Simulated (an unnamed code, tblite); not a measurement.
Polymer piece family: gap (eV) at several levels, gas phase, relaxed structures; the unnamed code, xTB through tblite. A dash marks a value that wasn't run or was left out as unsound. The structures are stationary points that may keep the symmetry of their start.

| species | state | geometry | GFN1-xTB | GFN2-xTB | PBE-D4/def2-SVP | r2SCAN-D4/def2-TZVP | PBE0-D4/def2-SVP | PBE0-D4/def2-TZVP |
| --- | --- | --- | --- | --- | --- | --- | --- | --- |
| C[SiH2][SiH2][SiH2][SiH2][SiH2][SiH2][SiH2][SiH2][SiH2]C | singlet | r2SCAN-D4/def2-SVP | 3.05 | 3.34 | 5.37 | 5.54 | 7.14 | 6.89 |
| C20H60Si9 | singlet | PBE-D4/def2-SVP | 2.88 | 3.24 | 4.41 | 4.51 | 6.12 | 5.90 |
| C[Si](C)(C)[Si](C)(C)[Si](C)(C)[Si](C)(C)C | singlet | PBE-D4/def2-SVP | 3.40 | 3.66 | 4.85 | 5.01 | 6.63 | 6.39 |
| CCC(CC(C)OC(C)=O)OC(C)=O | singlet | PBE-D4/def2-SVP | 5.45 | 4.91 | 5.26 | 5.85 | 8.09 | 8.06 |
| CCCCCCCCCCCCCC | singlet | PBE-D4/def2-SVP | 8.71 | 12.23 | 7.87 | 8.28 | 10.10 | 9.49 |
| CC(F)(F)C(F)(F)C(F)(F)C(F)(F)C(F)(F)C(F)(F)C(F)(F)C(F)(F)C(F)(F)C(F)(F)C(F)(F)C(C)(F)F | singlet | PBE-D4/def2-SVP | 9.05 | 8.56 | 6.91 | – | 9.80 | – |
| C[Si](C)(C)[Si](C)(C)[Si](C)(C)C | singlet | PBE-D4/def2-SVP | 3.94 | 4.11 | 5.39 | 5.56 | 7.24 | 6.90 |
| C[Si](C)(C)[Si](C)(C)[Si](C)(C)[Si](C)(C)[Si](C)(C)[Si](C)(C)[Si](C)(C)[Si](C)(C)C | singlet | r2SCAN-D4/def2-SVP | 2.72 | 3.04 | 4.11 | – | 5.78 | – |
| C22H66Si10 | singlet | r2SCAN-D4/def2-SVP | 2.94 | 3.31 | 4.50 | – | 6.24 | – |
| CCCCCCCCCCCC | singlet | PBE-D4/def2-SVP | 8.63 | 12.01 | 7.78 | 8.24 | 10.01 | 9.45 |

Over the 7 species that have every level, the mean is 5.15 at GFN1-xTB, 6.21 at GFN2-xTB, 5.84 at PBE-D4/def2-SVP, 6.14 at r2SCAN-D4/def2-TZVP, 7.90 at PBE0-D4/def2-SVP, 7.58 at PBE0-D4/def2-TZVP. Orbital gaps grow with the share of exact exchange and aren't one observable across functionals.

Timing: r2SCAN-D4/def2-SVP relaxation in the unnamed code (3 runs, 35 to 98 atoms), 75 s to 5.3 min each on 2 to 4 threads, plus one NVIDIA H100 GPU for 2 of the runs. The times give a sense of scale. The hosts and some GPUs were shared, and the unnamed code was a development build.
